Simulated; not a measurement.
`C=[CH][Zn][CH]=C` + H₂ → `C=[CH][ZnH]` + `C=C` at 400 K and 1 bar (hydrogenolysis of a Zn–C bond).

Gas-phase electronic energies from the program, PBE0-D4/def2-TZVP geometries. CCSD(T)/CBS adds triple-zeta CCSD(T) − MP2 to the extrapolated MP2 energy (def2 sets, frozen cores). This one scheme is used for every species. Scalar relativity is left out up to krypton. Each species was taken in one conformer, which may not be the lowest.

| species | CCSD(T)/CBS energy (Eh) | H − E (kJ/mol) | S (J/(mol·K)) |
| --- | --- | --- | --- |
| `C=[CH][Zn][CH]=C` | -1934.13426 | 251.3 | 392.9 |
| H₂ | -1.17544 | 38.0 | 139.0 |
| `C=[CH][ZnH]` | -1856.83987 | 146.8 | 307.8 |
| `C=C` | -78.48111 | 149.4 | 232.7 |

H − E and S are ideal-gas, rigid-rotor, harmonic terms from PBE0-D4/def2-TZVP, for one conformer and one mirror image of each species. For small species the MP2-based limit differs from directly extrapolated CCSD(T) by up to some mEh (0.8 for H₂); such offsets cancel only in part. 1 Eh = 2625.50 kJ/mol, R = 8.31446 J/(mol·K).

By hand: ΔE, ΔH, ΔS and ΔG.

ΔE = (-1856.83987) + (-78.48111) − (-1934.13426) − (-1.17544) = -0.01128 Eh = -29.6 kJ/mol. Δ(H − E) = 146.8 + 149.4 − 251.3 − 38.0 = 6.9, so ΔH = -22.7 kJ/mol. ΔS = 307.8 + 232.7 − 392.9 − 139.0 = 8.6 J/(mol·K). ΔG = -22.7 − 400 × (8.6)/1000 = -26.1 kJ/mol.

By hand: the equilibrium constant, and the temperature at which ΔG would vanish if ΔH and ΔS stayed fixed.

log₁₀ K = −ΔG/(RT ln 10) = 3.4. ΔH and −TΔS have one sign here, so there is no such temperature.

The number of gas molecules stays the same, so ΔS is small and ΔH decides. A doubt of 5 kJ/mol in ΔE shifts log₁₀ K by 0.7 here. Other conformers and mirror images would add mixing entropy, several J/(mol·K) or more a flexible species. Modes under 60 cm⁻¹, often nearly free rotors, make the harmonic entropy too high. These are equilibria of isolated gas molecules and say nothing of rates. Largest T1 diagnostic: 0.015 (customary marks: 0.02 for closed shells, 0.045 for open ones).

ΔS is within the doubt of such terms, so its sign, and with it that verdict, could turn.

Wall-clock times of runs on species here (2 to 11 atoms): PBE0-D4/def2-TZVP relaxation (4 runs), 0.15 to 97 s each; PBE0-D4/def2-TZVP vibrational analysis (4 runs), 0.15 s to 3.4 min each. They ran on 2 to 4 threads of AMD EPYC 7R13 or Arm Neoverse V1 (where recorded). Some hosts were shared, so the times are rough. The program was a development build.
